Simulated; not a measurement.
Species: Ts II. Configuration: [Rn] 5f14 6d10 7s2 7p4 (not the ground configuration).

Method: scalar-relativistic Kohn-Sham, LDA (Slater exchange, Perdew-Wang correlation), spin-polarised, spherical densities, finite nucleus; open shells are filled with parallel spins first (spin-orbit coupling, left out, can overturn this in heavy ions); Fermi nuclear charge, rms radius 6.13 fm (estimated from 0.836 A^(1/3) + 0.57 fm); computed with a radial shooting solver on a logarithmic mesh with Libxc functionals.

Energy parts (eV):
| part | energy |
|---|---|
| total | -1438476.55 |
| kinetic | 1986945.83 |
| electron-nucleus | -3907351.12 |
| Hartree | 501476.50 |
| exchange-correlation | -19547.77 |

Orbitals (lengths in bohr, moments of r in powers of bohr; <r^-3> diverges for s and p1/2; r(max) is where P^2 peaks):
| orbital | occ. | eigenvalue (eV) | r(max) | <r^-3> |
|---|---|---|---|---|
| 1s up | 1 | -217125.5 | 0.004623 | - |
| 1s down | 1 | -217125.4 | 0.004623 | - |
| 2s up | 1 | -45248.14 | 0.03129 | - |
| 2s down | 1 | -45248.13 | 0.03129 | - |
| 2p up | 3 | -32824.43 | 0.02997 | 144400 |
| 2p down | 3 | -32824.41 | 0.02997 | 144400 |
| 3s up | 1 | -12276.93 | 0.09156 | - |
| 3s down | 1 | -12276.91 | 0.09156 | - |
| 3p up | 3 | -8984.333 | 0.1018 | 38760 |
| 3p down | 3 | -8984.318 | 0.1018 | 38760 |
| 3d up | 5 | -7170.481 | 0.08482 | 3163 |
| 3d down | 5 | -7170.467 | 0.08482 | 3163 |
| 4s up | 1 | -3603.331 | 0.2034 | - |
| 4s down | 1 | -3603.311 | 0.2034 | - |
| 4p up | 3 | -2540.191 | 0.2320 | 11480 |
| 4p down | 3 | -2540.170 | 0.2320 | 11480 |
| 4d up | 5 | -1852.150 | 0.2352 | 888.4 |
| 4d down | 5 | -1852.128 | 0.2352 | 888.4 |
| 4f up | 7 | -1237.499 | 0.1972 | 208.5 |
| 4f down | 7 | -1237.479 | 0.1972 | 208.5 |
| 5s up | 1 | -993.4436 | 0.4029 | - |
| 5s down | 1 | -993.4088 | 0.4029 | - |
| 5p up | 3 | -634.1535 | 0.4683 | 3411 |
| 5p down | 3 | -634.1173 | 0.4683 | 3411 |
| 5d up | 5 | -378.7507 | 0.5137 | 236.9 |
| 5d down | 5 | -378.7067 | 0.5137 | 236.9 |
| 5f up | 7 | -148.6138 | 0.5557 | 43.17 |
| 5f down | 7 | -148.5575 | 0.5557 | 43.18 |
| 6s up | 1 | -214.9191 | 0.7828 | - |
| 6s down | 1 | -214.8326 | 0.7828 | - |
| 6p up | 3 | -111.7166 | 0.9533 | 775.7 |
| 6p down | 3 | -111.6123 | 0.9533 | 776.3 |
| 6d up | 5 | -39.7518 | 1.180 | 37.51 |
| 6d down | 5 | -39.4698 | 1.179 | 37.88 |
| 7s up | 1 | -33.2223 | 1.673 | - |
| 7s down | 1 | -32.4958 | 1.665 | - |
| 7p up | 3 | -14.0808 | 2.316 | 91.45 |
| 7p down | 1 | -13.0737 | 2.307 | 91.34 |

The highest occupied level is 7p down at -13.074 eV. Spin moment in Bohr magnetons: 2. The spin density at the nucleus is -111.8 e/bohr^3 (1s -5.1, 2s 2.1, 3s 1.1, 4s 0.0, 5s 0.1, 6s -2.2, 7s -107.8). Summed over all electrons, <r^2> = 82.88 bohr^2, which gives a Langevin (diamagnetic) susceptibility term of -65.6 x 10^-6 cm^3/mol. The electron density at the nucleus is 6.484e+07 e/bohr^3 (large components only).

Cost: the calculation behind this took 0.29 s of wall time on one thread (processor not recorded).
